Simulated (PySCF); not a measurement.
PySCF input file for B(F)2(Et) (C2H5BF2), SMILES CCB(F)F, M06-2X/def2-TZVP. Coordinates come from a PBE0-D3(BJ)/def2-SVP optimisation. Other conformers were not sampled.

```python
import numpy as np
from pyscf import gto, scf, dft, lo
from pyscf.data import radii
from pyscf.prop.polarizability import rks as pol

mol = gto.M(
    atom='''
    B     0.01239307    0.60689203    0.00000000
    F    -1.30709108    0.69747293   -0.00000000
    F     0.67216877    1.75400595   -0.00000000
    C     0.76181410   -0.76282410   -0.00000000
    C    -0.12147437   -2.00331283   -0.00000000
    H     1.44425882   -0.75519095    0.87008005
    H     1.44425882   -0.75519095   -0.87008005
    H    -0.77612652   -2.03104522   -0.88431624
    H    -0.77612652   -2.03104522    0.88431624
    H     0.47403236   -2.92847618    0.00000000
    ''',
    basis='def2-TZVP',
    charge=0,
    spin=0,
    symmetry=True,
    max_memory=1600,
    verbose=4,
)
mf = dft.RKS(mol, xc='m06-2x').density_fit(auxbasis='def2-universal-jkfit')
mf.grids.level = 4
mf.conv_tol = 1e-10
mf.max_cycle = 100
mf.kernel()
mf.analyze()

# [left out here: the lines that compute and print the populations, bond orders and multipoles]
```

Program output:

```
PySCF version 2.14.0

[INPUT] verbose = 4
[INPUT] num. atoms = 10
[INPUT] num. electrons = 40
[INPUT] charge = 0
[INPUT] spin (= nelec alpha-beta = 2S) = 0
[INPUT] symmetry True subgroup None
[INPUT] Mole.unit = angstrom
[INPUT] Symbol           X                Y                Z      unit          X                Y                Z       unit  Magmom
[INPUT]  1 B      0.012393070000   0.606892030000   0.000000000000 AA    0.023419508143   1.146859723881   0.000000000000 Bohr   0.0
[INPUT]  2 F     -1.307091080000   0.697472930000   0.000000000000 AA   -2.470044161062   1.318032816998   0.000000000000 Bohr   0.0
[INPUT]  3 F      0.672168770000   1.754005950000   0.000000000000 AA    1.270214884786   3.314590866358   0.000000000000 Bohr   0.0
[INPUT]  4 C      0.761814100000  -0.762824100000   0.000000000000 AA    1.439620006832  -1.441528630218   0.000000000000 Bohr   0.0
[INPUT]  5 C     -0.121474370000  -2.003312830000   0.000000000000 AA   -0.229553290454  -3.785712590527   0.000000000000 Bohr   0.0
[INPUT]  6 H      1.444258820000  -0.755190950000   0.870080050000 AA    2.729253622788  -1.427104067250   1.644213000948 Bohr   0.0
[INPUT]  7 H      1.444258820000  -0.755190950000  -0.870080050000 AA    2.729253622788  -1.427104067250  -1.644213000948 Bohr   0.0
[INPUT]  8 H     -0.776126520000  -2.031045220000  -0.884316240000 AA   -1.466666560812  -3.838119212407  -1.671115501105 Bohr   0.0
[INPUT]  9 H     -0.776126520000  -2.031045220000   0.884316240000 AA   -1.466666560812  -3.838119212407   1.671115501105 Bohr   0.0
[INPUT] 10 H      0.474032360000  -2.928476180000   0.000000000000 AA    0.895791334581  -5.534017942512   0.000000000000 Bohr   0.0

nuclear repulsion = 166.831238136006
point group symmetry = Cs
symmetry origin: [-4.72431533e-09 -1.41729477e-09  0.00000000e+00]
symmetry axis x: [1.00000000e+00 3.75701188e-10 1.37655630e-18]
symmetry axis y: [ 3.75701188e-10 -1.00000000e+00  8.79540732e-19]
symmetry axis z: [2.73999331e-18 8.79540318e-19 1.00000000e+00]
num. orbitals of irrep A' = 122
num. orbitals of irrep A" = 63
number of shells = 75
number of NR pGTOs = 270
number of NR cGTOs = 185
basis = def2-TZVP
ecp = {}


******** <class 'pyscf.df.df_jk.DFSymAdaptedRKS'> ********
method = DFSymAdaptedRKS
initial guess = minao
damping factor = 0
level_shift factor = 0
DIIS = <class 'pyscf.scf.diis.CDIIS'>
diis_start_cycle = 1
diis_space = 8
diis_damp = 0
SCF conv_tol = 1e-10
SCF conv_tol_grad = None
SCF max_cycles = 100
direct_scf = False
XC library pyscf.dft.libxc version 7.1.2
    S. Lehtola, C. Steigemann, M. J. T. Oliveira, and M. A. L. Marques,  SoftwareX 7, 1–5 (2018)
XC functionals = m06-2x
    Y. Zhao and D. G. Truhlar,  Theor. Chem. Acc. 120, 215 (2008)
    Y. Zhao and D. G. Truhlar,  Theor. Chem. Acc. 120, 215 (2008)
radial grids:
    Treutler-Ahlrichs [JCP 102, 346 (1995); DOI:10.1063/1.469408] (M4) radial grids

becke partition: Becke, JCP 88, 2547 (1988); DOI:10.1063/1.454033
pruning grids: <function nwchem_prune>
grids dens level: 4
symmetrized grids: True
atomic radii adjust function: <function treutler_atomic_radii_adjust>
small_rho_cutoff = 0
Freeze 0 electrons in irreps []
    40 free electrons in irreps A' A"
Set gradient conv threshold to 1e-05
Initial guess from minao.
tot grids = 221536
******** <class 'pyscf.df.df.DF'> ********
auxbasis = def2-universal-jkfit
init E= -304.347063319744
HOMO (A') = -0.370027881198428  LUMO (A") = -0.00202931927732886  gap/eV = 10.01375
cycle= 1 E= -303.84458706038  delta_E= 0.502  |g|= 0.585  |ddm|= 2.19
HOMO (A') = -0.379956868916551  LUMO (A') = 0.0429117012328213  gap/eV = 11.50684
cycle= 2 E= -303.847921136161  delta_E= -0.00333  |g|= 0.647  |ddm|=  0.6
HOMO (A') = -0.394343453200559  LUMO (A') = 0.0425228623527332  gap/eV = 11.88774
cycle= 3 E= -303.905524652697  delta_E= -0.0576  |g|= 0.0355  |ddm|= 0.272
HOMO (A') = -0.398674876592494  LUMO (A') = 0.0420671384252493  gap/eV = 11.99320
cycle= 4 E= -303.905729846304  delta_E= -0.000205  |g|= 0.0211  |ddm|= 0.0337
HOMO (A') = -0.395792555113122  LUMO (A') = 0.0425922563386401  gap/eV = 11.92906
cycle= 5 E= -303.905829237834  delta_E= -9.94e-05  |g|= 0.00402  |ddm|= 0.0156
HOMO (A') = -0.39650918207521  LUMO (A') = 0.0424228845576309  gap/eV = 11.94395
cycle= 6 E= -303.905833173409  delta_E= -3.94e-06  |g|= 0.000628  |ddm|= 0.00344
HOMO (A') = -0.396441906129049  LUMO (A') = 0.0424496157513055  gap/eV = 11.94285
cycle= 7 E= -303.905833285705  delta_E= -1.12e-07  |g|= 0.000212  |ddm|= 0.000705
HOMO (A') = -0.39645374548628  LUMO (A') = 0.0424475856027939  gap/eV = 11.94311
cycle= 8 E= -303.905833293945  delta_E= -8.24e-09  |g|= 8.91e-05  |ddm|= 0.00017
HOMO (A') = -0.396459156062811  LUMO (A') = 0.0424466096643989  gap/eV = 11.94323
cycle= 9 E= -303.905833295221  delta_E= -1.28e-09  |g|= 2.27e-05  |ddm|= 6.81e-05
HOMO (A') = -0.396457440938448  LUMO (A') = 0.0424472577046338  gap/eV = 11.94321
cycle= 10 E= -303.905833295321  delta_E= -9.98e-11  |g|= 5.39e-06  |ddm|= 1.83e-05
[...]
pop of  0 B 3px           0.02013
pop of  0 B 3py           0.01768
pop of  0 B 3pz           0.00432
pop of  0 B 4px           0.00212
pop of  0 B 4py           0.00129
pop of  0 B 4pz           0.00011
pop of  0 B 3dxy          0.00404
pop of  0 B 3dyz          0.00238
pop of  0 B 3dz^2         0.00073
pop of  0 B 3dxz          0.00500
pop of  0 B 3dx2-y2       0.00299
pop of  0 B 4dxy          0.00118
pop of  0 B 4dyz          0.00039
pop of  0 B 4dz^2         0.00015
pop of  0 B 4dxz          0.00038
pop of  0 B 4dx2-y2       0.00121
pop of  0 B 4f-3          0.00079
pop of  0 B 4f-2          0.00010
pop of  0 B 4f-1          0.00046
pop of  0 B 4f+0          0.00063
pop of  0 B 4f+1          0.00038
pop of  0 B 4f+2          0.00026
pop of  0 B 4f+3          0.00047
pop of  1 F 1s            1.99999
pop of  1 F 2s            1.76669
pop of  1 F 3s            0.00271
pop of  1 F 4s            0.00075
pop of  1 F 5s            0.00002
pop of  1 F 2px           1.74574
pop of  1 F 2py           1.92848
pop of  1 F 2pz           1.84686
pop of  1 F 3px           0.00020
pop of  1 F 3py           0.00368
pop of  1 F 3pz           0.00071
pop of  1 F 4px           0.00075
pop of  1 F 4py           0.00035
pop of  1 F 4pz           0.00045
pop of  1 F 3dxy          0.00140
pop of  1 F 3dyz          0.00003
pop of  1 F 3dz^2         0.00124
pop of  1 F 3dxz          0.00180
pop of  1 F 3dx2-y2       0.00400
pop of  1 F 4dxy          0.00013
pop of  1 F 4dyz          0.00001
pop of  1 F 4dz^2         0.00018
pop of  1 F 4dxz          0.00017
pop of  1 F 4dx2-y2       0.00057
pop of  1 F 4f-3          0.00008
pop of  1 F 4f-2          0.00000
pop of  1 F 4f-1          0.00000
pop of  1 F 4f+0          0.00002
pop of  1 F 4f+1          0.00010
pop of  1 F 4f+2          0.00005
pop of  1 F 4f+3          0.00022
pop of  2 F 1s            1.99999
pop of  2 F 2s            1.76658
pop of  2 F 3s            0.00277
pop of  2 F 4s            0.00078
pop of  2 F 5s            0.00002
pop of  2 F 2px           1.88516
pop of  2 F 2py           1.78772
pop of  2 F 2pz           1.85073
pop of  2 F 3px           0.00284
pop of  2 F 3py           0.00122
pop of  2 F 3pz           0.00074
pop of  2 F 4px           0.00049
pop of  2 F 4py           0.00061
pop of  2 F 4pz           0.00045
pop of  2 F 3dxy          0.00341
pop of  2 F 3dyz          0.00139
pop of  2 F 3dz^2         0.00123
pop of  2 F 3dxz          0.00044
pop of  2 F 3dx2-y2       0.00203
pop of  2 F 4dxy          0.00047
pop of  2 F 4dyz          0.00014
pop of  2 F 4dz^2         0.00018
pop of  2 F 4dxz          0.00004
pop of  2 F 4dx2-y2       0.00025
pop of  2 F 4f-3          0.00007
pop of  2 F 4f-2          0.00004
pop of  2 F 4f-1          0.00008
pop of  2 F 4f+0          0.00002
pop of  2 F 4f+1          0.00003
pop of  2 F 4f+2          0.00002
pop of  2 F 4f+3          0.00022
pop of  3 C 1s            1.99995
pop of  3 C 2s            1.00302
pop of  3 C 3s            0.00175
pop of  3 C 4s            0.00100
pop of  3 C 5s            0.00003
pop of  3 C 2px           1.11413
pop of  3 C 2py           1.10647
pop of  3 C 2pz           1.11080
pop of  3 C 3px           0.00221
pop of  3 C 3py           0.00220
pop of  3 C 3pz           0.00152
pop of  3 C 4px           0.00052
pop of  3 C 4py           0.00044
pop of  3 C 4pz           0.00029
pop of  3 C 3dxy          0.00113
pop of  3 C 3dyz          0.00025
pop of  3 C 3dz^2         0.00072
pop of  3 C 3dxz          0.00105
pop of  3 C 3dx2-y2       0.00057
pop of  3 C 4dxy          0.00021
pop of  3 C 4dyz          0.00016
pop of  3 C 4dz^2         0.00015
pop of  3 C 4dxz          0.00035
pop of  3 C 4dx2-y2       0.00034
pop of  3 C 4f-3          0.00007
pop of  3 C 4f-2          0.00001
pop of  3 C 4f-1          0.00005
pop of  3 C 4f+0          0.00003
pop of  3 C 4f+1          0.00100
pop of  3 C 4f+2          0.00008
pop of  3 C 4f+3          0.00066
pop of  4 C 1s            1.99995
pop of  4 C 2s            1.02073
pop of  4 C 3s            0.00191
pop of  4 C 4s            0.00086
pop of  4 C 5s            0.00002
pop of  4 C 2px           1.09308
pop of  4 C 2py           1.05696
pop of  4 C 2pz           1.13103
pop of  4 C 3px           0.00215
pop of  4 C 3py           0.00283
pop of  4 C 3pz           0.00175
pop of  4 C 4px           0.00027
pop of  4 C 4py           0.00043
pop of  4 C 4pz           0.00018
pop of  4 C 3dxy          0.00127
pop of  4 C 3dyz          0.00005
pop of  4 C 3dz^2         0.00099
pop of  4 C 3dxz          0.00128
pop of  4 C 3dx2-y2       0.00035
pop of  4 C 4dxy          0.00026
pop of  4 C 4dyz          0.00006
pop of  4 C 4dz^2         0.00013
pop of  4 C 4dxz          0.00026
pop of  4 C 4dx2-y2       0.00018
pop of  4 C 4f-3          0.00002
pop of  4 C 4f-2          0.00001
pop of  4 C 4f-1          0.00004
pop of  4 C 4f+0          0.00001
pop of  4 C 4f+1          0.00104
pop of  4 C 4f+2          0.00005
pop of  4 C 4f+3          0.00055
pop of  5 H 1s            0.86154
pop of  5 H 2s            0.00384
pop of  5 H 3s            0.00226
pop of  5 H 2px           0.00033
pop of  5 H 2py           0.00006
pop of  5 H 2pz           0.00037
pop of  6 H 1s            0.86154
pop of  6 H 2s            0.00384
pop of  6 H 3s            0.00226
pop of  6 H 2px           0.00033
pop of  6 H 2py           0.00006
pop of  6 H 2pz           0.00037
pop of  7 H 1s            0.88215
pop of  7 H 2s            0.00370
pop of  7 H 3s            0.00230
pop of  7 H 2px           0.00030
pop of  7 H 2py           0.00003
pop of  7 H 2pz           0.00042
pop of  8 H 1s            0.88215
pop of  8 H 2s            0.00370
pop of  8 H 3s            0.00230
pop of  8 H 2px           0.00030
pop of  8 H 2py           0.00003
pop of  8 H 2pz           0.00042
pop of  9 H 1s            0.88187
pop of  9 H 2s            0.00372
pop of  9 H 3s            0.00227
pop of  9 H 2px           0.00019
pop of  9 H 2py           0.00052
pop of  9 H 2pz           0.00002
 [note: PySCF takes these on meta-Lowdin orbitals]
 ** Mulliken atomic charges  **
charge of    0B =      0.69057
charge of    1F =     -0.30738
charge of    2F =     -0.31014
charge of    3C =     -0.35115
charge of    4C =     -0.31870
charge of    5H =      0.13161
charge of    6H =      0.13161
charge of    7H =      0.11109
charge of    8H =      0.11109
charge of    9H =      0.11141
Dipole moment(X, Y, Z, Debye):  0.79545, -1.53463, -0.00000
Mulliken charges [ 0.5372 -0.2662 -0.2641 -0.3444 -0.4042  0.1549  0.1549  0.1441  0.1441
  0.1437] spin [0. 0. 0. 0. 0. 0. 0. 0. 0. 0.]
lowdin charges [-0.8493  0.3376  0.3322 -0.2454 -0.3003  0.174   0.174   0.1279  0.1279
  0.1213] spin [0. 0. 0. 0. 0. 0. 0. 0. 0. 0.]
meta_lowdin charges [ 0.6906 -0.3074 -0.3101 -0.3512 -0.3187  0.1316  0.1316  0.1111  0.1111
  0.1114] spin [0. 0. 0. 0. 0. 0. 0. 0. 0. 0.]
IAO charges [ 0.7924 -0.3358 -0.3384 -0.4607 -0.4015  0.1617  0.1617  0.1399  0.1399
  0.1407] spin [0. 0. 0. 0. 0. 0. 0. 0. 0. 0.]
bond order B1-F2: Mayer 1.166, Wiberg (Lowdin) 2.085
bond order B1-F3: Mayer 1.161, Wiberg (Lowdin) 2.084
bond order B1-C4: Mayer 1.060, Wiberg (Lowdin) 1.254
bond order B1-C5: Mayer 0.004, Wiberg (Lowdin) 0.200
bond order C4-C5: Mayer 0.933, Wiberg (Lowdin) 1.271
bond order B1-H6: Mayer 0.027, Wiberg (Lowdin) 0.135
bond order C4-H6: Mayer 0.939, Wiberg (Lowdin) 0.792
bond order B1-H7: Mayer 0.027, Wiberg (Lowdin) 0.135
bond order C4-H7: Mayer 0.939, Wiberg (Lowdin) 0.792
bond order C5-H8: Mayer 0.971, Wiberg (Lowdin) 0.902
bond order C5-H9: Mayer 0.971, Wiberg (Lowdin) 0.902
bond order C5-H10: Mayer 0.975, Wiberg (Lowdin) 0.908
dipole / D [ 0.7954 -1.5346  0.    ] traceless quadrupole (Buckingham) / D A [[-1.5119 -1.0398  0.    ]
 [-1.0398 -2.5496  0.    ]
 [ 0.      0.      4.0615]]
ESP charges [ 0.7154 -0.3052 -0.3363 -0.099  -0.2843  0.0362  0.0362  0.0736  0.0736
  0.0896]
Isotropic polarizability 37.1165616796
Polarizability anisotropy 7.39494840991
```

Self-consistency was reached.

Cost: around 3 core-minutes (rough).
